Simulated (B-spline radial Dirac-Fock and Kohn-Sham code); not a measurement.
## Electron momentum distribution of Np⁷⁵⁺: Compton profiles

System: the Np⁷⁵⁺ ion in the configuration 1s2 2s2 2p6 3s2 3p6.

The run's input, task.json:

```json
{"items": [{
  "Z": 93,
  "q": 75,
  "cfg": [[1, 0, 2], [2, 0, 2], [2, 1, 6], [3, 0, 2], [3, 1, 6]],
  "A": 237,
  "rrms": 5.7436,
  "do": ["scatter"],
  "s": [0.0, 0.08, 0.09, 0.12, 0.15, 0.18, 0.23, 0.28, 0.36, 0.44, 0.55, 0.69, 0.86, 1.08, 1.34, 1.68, 2.09, 2.61, 3.26, 4.06, 5.07, 6.33, 7.9],
  "pz": [0, 0.1, 0.2, 0.3, 0.4, 0.5, 0.6, 0.8, 1.0, 1.2, 1.4, 1.6, 1.8, 2.0, 2.5, 3.0, 4.0, 5.0, 7.0, 10.0, 15.0, 20.0, 30.0, 40.0, 60.0, 100.0],
  "hv_scatter": [5000, 8047.8, 10000, 20000, 50000, 100000, 200000, 500000]
}]}
```

Command: `python xray_run.py task.json out`

Calculated with a radial finite-basis atomic code, using the impulse approximation on Dirac-Fock densities. pz is in atomic units of momentum; subshell profiles are per electron, for a selection of subshells; open shells are spread over both j values by their weights.

```tsv
pz	J total	J 3s1/2	J 3p1/2	J 3p3/2
5	0.4129	0.0372	0.0302	0.0328
7	0.3761	0.0270	0.0286	0.0304
10	0.3083	0.0142	0.0239	0.0240
15	0.2017	0.00540	0.0132	0.0112
20	0.1361	0.00467	0.00533	0.00392
30	0.07943	0.00281	0.00138	0.00179
40	0.04869	0.000780	0.00128	0.00148
60	0.01891	0.000155	0.000609	0.000440
100	0.004718	9.87e-05	8.54e-05	3.31e-05
```

Q: What is the peak value J(0), and which subshell contributes most to it?

A: J(0) = 0.4529. The 3p3/2 subshell gives the largest part, 30 %.

Mean momentum ⟨p⟩ by subshell (a.u.): 1s1/2 114, 2s1/2 40.8, 2p1/2 52.7, 2p3/2 42.3, 3s1/2 21.8, 3p1/2 25.7, 3p3/2 22.7.
